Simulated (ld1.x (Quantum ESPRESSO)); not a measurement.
**Plane-wave convergence, TM semilocal potential for lawrencium**

| Item | Value |
| --- | --- |
| Element | Lr (Z = 103) |
| Generator | ld1.x (Quantum ESPRESSO) 7.5 |
| Type | norm-conserving Troullier–Martins (semilocal form) |
| Functional | PBEsol |
| Relativity | scalar-relativistic |
| Frozen core | [Xe] 4f14 5d10 5f14 |
| Valence charge | 11 |
| Reference configuration | 6s2 6p6 6d1 7s2 7p0 |
| Partial waves | 6s (bound): rc 1.35 bohr; 6d (bound): rc 2.60 bohr; 6p (bound): rc 1.90 bohr |
| Local potential | the p channel |
| Core correction | Bessel-smoothed model core, default radius (core density twice the valence density) |

Occupied shells without a wave of their own: 7s. They enter only through the test configuration that unscreens the potential, and ld1.x also counts them in the model core charge.

The pseudo-atom Hamiltonian at the reference potential is diagonalised in spherical Bessel functions j_l(qr) that vanish at 20 bohr, with q² up to the cutoff. All-electron valence levels (Ry): 6s -5.2226, 7s -0.3832, 6d -0.0965, 6p -2.1907, 7p -0.0786.

Problem. How do the lowest levels (Ry) of each channel move with the cutoff, and are there ghosts?

Solution.

| cutoff (Ry) | s #1 | s #2 | d #1 | p #1 | p #2 | Σ f·Δε (mRy) |
| --- | --- | --- | --- | --- | --- | --- |
| 8 | -4.0743 | -0.2804 | -0.0675 | -2.0618 | -0.0687 | 3321.9 |
| 12 | -4.3429 | -0.2969 | -0.0917 | -2.1557 | -0.0774 | 2164.2 |
| 18 | -4.8217 | -0.3406 | -0.0964 | -2.1614 | -0.0782 | 1080.1 |
| 30 | -5.1387 | -0.3811 | -0.0965 | -2.1878 | -0.0792 | 206.6 |
| 40 | -5.1568 | -0.3860 | -0.0965 | -2.1896 | -0.0794 | 149.7 |
| 50 | -5.1724 | -0.3866 | -0.0965 | -2.1900 | -0.0794 | 114.8 |
| 60 | -5.1954 | -0.3884 | -0.0965 | -2.1906 | -0.0794 | 62.0 |
| 80 | -5.2179 | -0.3909 | -0.0965 | -2.1907 | -0.0795 | 10.9 |
| 110 | -5.2201 | -0.3914 | -0.0965 | -2.1907 | -0.0795 | 5.6 |
| 140 | -5.2222 | -0.3915 | -0.0965 | -2.1907 | -0.0795 | 1.0 |
| 180 | -5.2225 | -0.3916 | -0.0965 | -2.1907 | -0.0795 | 0.3 |
| 400 | -5.2226 | -0.3916 | -0.0965 | -2.1907 | -0.0795 | 0.0 |

Result: no extra level below or beside the all-electron valence levels (s, d, p tested); the semilocal form is local in each channel, so this says nothing of the separable form that plane-wave codes build from it; 10 mRy is reached at 90 Ry and 1 mRy at 140 Ry.

ld1.x takes every shell without a wave as core, so the model core holds the 7s electrons as well and exchange and correlation see them twice. This cancels in the reference configuration, but the file is broken for other ones, and its errors say nothing about a proper core correction. 2 of 7 tests not solved or not reliable.

The calculation behind this took 2 s of wall time on one thread (processor not recorded).
